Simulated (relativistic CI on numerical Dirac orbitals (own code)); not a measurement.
# Electric-dipole transitions in Db XLVI

Method of calculation: Dirac-Coulomb-Breit CI, KLI orbitals optimised for each configuration, QED by a radiative potential, unscaled Slater integrals (own radial code, finite nucleus).

Configurations in the expansion (outside the closed core [Kr]): 4d10.4f14, 4d10.4f13.5s, 4d10.4f12.5s2, 4d10.4f13.5p, 4d10.4f12.5s.5p, 4d10.4f13.5d, 4d9.4f14.5s, 4d10.4f12.5p2, 4d10.4f12.5s.5d, 4d9.4f13.5s2, 4d10.4f13.5f, 4d10.4f12.5p.5d, 4d9.4f13.5s.5p, 4d9.4f14.5p, 4d10.4f13.6s, 4d10.4f13.5g. Levels of other configurations are missing.

| λ vac (nm) | Lower | Upper | A (s⁻¹) | E lower (10³ cm⁻¹) | E upper (10³ cm⁻¹) |
| --- | --- | --- | --- | --- | --- |
| 2.3289 | 4d10.4f13.5s 3F°_3 [5] | 4d9.4f14.5s 3D_2 [107] | 6.20e+12 | 2832.8 | 7126.7 |
| 2.3308 | 4d10.4f13.5p 3G_3 [8] | 4d9.4f14.5p 3F°_2 [194] | 6.49e+12 | 3616.1 | 7906.6 |
| 2.6501 | 4d10.4f13.5s 1F°_3 [3] | 4d9.4f14.5s 1D_2 [81] | 4.57e+12 | 2624.8 | 6398.2 |
| 2.6516 | 4d10.4f13.5p 3D_3 [6] | 4d9.4f14.5p 3P°_2 [110] | 4.87e+12 | 3404.9 | 7176.2 |
| 2.6544 | 4d10.4f13.5p 3G_4 [7] | 4d9.4f14.5p 3F°_3 [111] | 4.49e+12 | 3412.0 | 7179.3 |
| 2.6546 | 4d10.4f13.5s 3F°_4 [2] | 4d9.4f14.5s 3D_3 [79] | 4.33e+12 | 2615.7 | 6382.7 |
| 3.7077 | 4d10.4f13.5p 3G_4 [7] | 4d10.4f13.5d 3G°_4 [43] | 1.74e+12 | 3412.0 | 6109.1 |
| 3.7134 | 4d10.4f13.5p 3D_3 [6] | 4d10.4f13.5d 3F°_3 [39] | 2.19e+12 | 3404.9 | 6097.9 |
| 3.7374 | 4d10.4f13.5p 3G_3 [8] | 4d10.4f13.5d 3H°_4 [54] | 2.96e+12 | 3616.1 | 6291.8 |
| 3.7423 | 4d10.4f13.5p 3G_4 [7] | 4d10.4f13.5d 3H°_5 [36] | 2.30e+12 | 3412.0 | 6084.2 |
| 3.7656 | 4d10.4f13.5p 3D_3 [6] | 4d10.4f13.5d 3P°_2 [33] | 2.58e+12 | 3404.9 | 6060.5 |
| 4.2764 | 4d10.4f12.5s2 3H_6 [18] | 4d10.4f12.5s.5p 3H°_6 [136] | 2.51e+12 | 5321.2 | 7659.6 |
| 4.2767 | 4d10.4f12.5s2 3H_5 [22] | 4d10.4f12.5s.5p 3H°_5 [180] | 2.22e+12 | 5524.0 | 7862.2 |
| 4.2898 | 4d10.4f12.5s2 3F_4 [19] | 4d10.4f12.5s.5p 3G°_5 [138] | 2.15e+12 | 5337.7 | 7668.8 |
| 4.3005 | 4d10.4f12.5s2 3F_4 [19] | 4d10.4f12.5s.5p 3F°_4 [137] | 2.13e+12 | 5337.7 | 7663.1 |
| 4.3042 | 4d10.4f12.5s2 1G_4 [23] | 4d10.4f12.5s.5p 3G°_5 [183] | 2.25e+12 | 5544.5 | 7867.9 |
| 4.3086 | 4d10.4f12.5s2 3H_5 [22] | 4d10.4f12.5s.5p 3I°_6 [174] | 2.47e+12 | 5524.0 | 7844.9 |
| 4.3111 | 4d10.4f12.5s2 1I_6 [26] | 4d10.4f12.5s.5p 1K°_7 [200] | 2.37e+12 | 5613.6 | 7933.2 |
| 4.3129 | 4d10.4f12.5s2 3H_6 [18] | 4d10.4f12.5s.5p 3I°_7 [134] | 2.47e+12 | 5321.2 | 7639.8 |
| 4.3283 | 4d10.4f12.5s2 3H_6 [18] | 4d10.4f12.5s.5p 3G°_5 [132] | 1.84e+12 | 5321.2 | 7631.6 |
| 4.3287 | 4d10.4f12.5s2 1I_6 [26] | 4d10.4f12.5s.5p 1H°_5 [195] | 2.05e+12 | 5613.6 | 7923.8 |
| 4.3466 | 4d10.4f13.5s 3F°_4 [2] | 4d10.4f13.5p 3F_4 [13] | 1.08e+12 | 2615.7 | 4916.3 |
| 4.3640 | 4d10.4f13.5s 1F°_3 [3] | 4d10.4f13.5p 3F_4 [13] | 7.31e+11 | 2624.8 | 4916.3 |
| 4.3766 | 4d10.4f13.5s 3F°_2 [4] | 4d10.4f13.5p 3F_2 [16] | 1.38e+12 | 2825.2 | 5110.1 |
| 4.3957 | 4d10.4f13.5s 1F°_3 [3] | 4d10.4f13.5p 1F_3 [12] | 1.34e+12 | 2624.8 | 4899.8 |
| 4.4094 | 4d10.4f13.5s 3F°_4 [2] | 4d10.4f13.5p 3G_5 [10] | 1.75e+12 | 2615.7 | 4883.6 |
| 4.4101 | 4d10.4f13.5s 3F°_3 [5] | 4d10.4f13.5p 3G_4 [15] | 1.74e+12 | 2832.8 | 5100.3 |
| 4.4248 | 4d10.4f13.5s 1F°_3 [3] | 4d10.4f13.5p 1D_2 [11] | 1.62e+12 | 2624.8 | 4884.8 |
| 6.8454 | 4d10.4f13.5p 3G_4 [15] | 4d10.4f13.5d 3H°_5 [93] | 7.08e+11 | 5100.3 | 6561.2 |
| 6.8476 | 4d10.4f13.5p 3G_5 [10] | 4d10.4f13.5d 3H°_6 [68] | 6.91e+11 | 4883.6 | 6344.0 |

Terms are leading LS components. Brackets give the number of a level in order of energy, since labels repeat. The list gives strong lines, with weight on those to low levels, without lines whose two gauges differ by over a factor of 2.5, among the lowest 200 of 1519 levels, so that lines to higher ones, which can be the strongest, are missing. Levels whose partners in the same complex of configurations lie outside the list can be far off, and so can their lines. Rates are taken at the computed energies, electric ones in the length gauge.

At this charge energies of transitions that change n are usually good to better than 1 %, and those within a shell (Δn = 0) to a few per cent.

Question: From the table, what is the radiative lifetime of 4d10.4f13.5p 3F_4?

Answer: The listed rates from this level add up to about 1.81e+12 s⁻¹, 100 % of its decay; with all channels τ = 5.53e-13 s.

LS names give the leading component of a level, which can be under half, so a name can repeat, a term be missing and a line seem to break the LS rules.

Cost: the calculation behind this took 1.7 s of wall time on one thread (processor not recorded).
